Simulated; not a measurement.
Neutral californium, configuration [Rn] 5f10 7s2 (the NIST ground configuration). All-electron calculation, Dirac Kohn-Sham, BLYP, spin-unpolarised, spherical densities, point nucleus; open shells fill j = l - 1/2 first. Program: a radial shooting solver on a logarithmic mesh with Libxc functionals.

Normalised radial functions P(r) = r R(r) (large component), r in bohr:

r	6s1/2
0.0006014	0.0618
0.0008282	0.0750
0.00115	0.0904
0.001583	0.1066
0.00218	0.1228
0.003003	0.1365
0.004135	0.1436
0.00574	0.1377
0.007905	0.1111
0.01089	0.0566
0.01499	-0.0276
0.02081	-0.1299
0.02866	-0.2040
0.03947	-0.1877
0.05436	-0.0341
0.07485	0.1977
0.1039	0.2903
0.1431	0.0362
0.1971	-0.3524
0.2714	-0.2927
0.3767	0.3196
0.5188	0.5649
0.7145	-0.1048
0.9839	-0.9140
1.355	-1.0007
1.881	-0.5486
2.59	-0.1706
3.567	-0.0281
4.912	-0.0021
6.819	0.0000
9.391	0.0000
12.93	0.0000

6s1/2: eigenvalue -55.643 eV, 5 radial nodes at r = 0.0136, 0.0571, 0.147, 0.322, 0.689 bohr, <r> = 1.31 bohr, 90 % of the charge inside 1.86 bohr.

Cost: the calculation behind this took 0.25 s of wall time on one thread (processor not recorded).
